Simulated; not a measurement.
Species: the phosphorus ion P+. Configuration: [He] 2s2 2p5 3s2 3p2 3d1 (not the ground configuration).

Calculated with a radial shooting solver on a logarithmic mesh with Libxc functionals: non-relativistic Kohn-Sham, exchange-only B88, spin-polarised, spherical densities, point nucleus; open shells are filled with parallel spins first.

Energy parts (Ry):
| part | energy |
|---|---|
| total | -670.38195 |
| kinetic | 670.38195 |
| electron-nucleus | -1572.39705 |
| Hartree | 274.43558 |
| exchange | -42.80243 |

Orbitals (lengths in bohr, moments of r in powers of bohr; r(max) is where P^2 peaks; r(90%) holds 90 % of the orbital's charge):
orbital  occ.  eigenvalue (Ry)  r(90%)   r(max)    <r^2>
1s up       1        -156.2924   0.186  0.06803  0.01453
1s down     1        -156.1264   0.185  0.06800  0.01451
2s up       1        -15.25738   0.795   0.4140   0.3069
2s down     1        -14.95519   0.797   0.4152   0.3089
2p up       3        -11.84034   0.773   0.3454   0.2699
2p down     2        -11.49644   0.777   0.3472   0.2730
3s up       1         -2.11516    2.50    1.438    3.215
3s down     1         -1.81566    2.55    1.441    3.311
3p up       2         -1.38453    2.88    1.561    4.125
3p down     0         -1.09718    3.01    1.576    4.444
3d up       1         -0.43359    4.76    2.040    10.12

The highest occupied level is 3d up at -5.899 eV. The configuration is held as typed, so some empty levels lie below it. Summed over all electrons, <r^2> = 26.90 bohr^2, which gives a Langevin (diamagnetic) susceptibility term of -21.3 x 10^-6 cm^3/mol. The density falls to 0.001 e/bohr^3 at r = 4.04 bohr. The electron density at the nucleus is 2206 e/bohr^3.

The run behind this needed 0.14 s of wall time on one thread (processor not recorded).
